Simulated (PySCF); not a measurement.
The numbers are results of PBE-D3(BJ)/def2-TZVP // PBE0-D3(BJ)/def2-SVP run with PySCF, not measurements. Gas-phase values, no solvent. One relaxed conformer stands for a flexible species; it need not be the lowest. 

Reference species (SMILES): `C[N](C)[In]([SH])[N](C)C` (neutral, multiplicity 1).

The HOMO comes out as -4.58 eV and the HOMO–LUMO gap is 2.65 eV.

Changed species: `C[N](C)[In]([N](C)C)[N](C)C` (0 of 3 N(CH3)2 replaced by SH; the reference has 1 of 3 N(CH3)2 replaced by SH).

Problem. Give the shifts of the HOMO and HOMO–LUMO gap.

Solution. the HOMO goes up by 0.19 eV, to -4.39 eV; the HOMO–LUMO gap increases by 0.12 eV, to 2.77 eV.
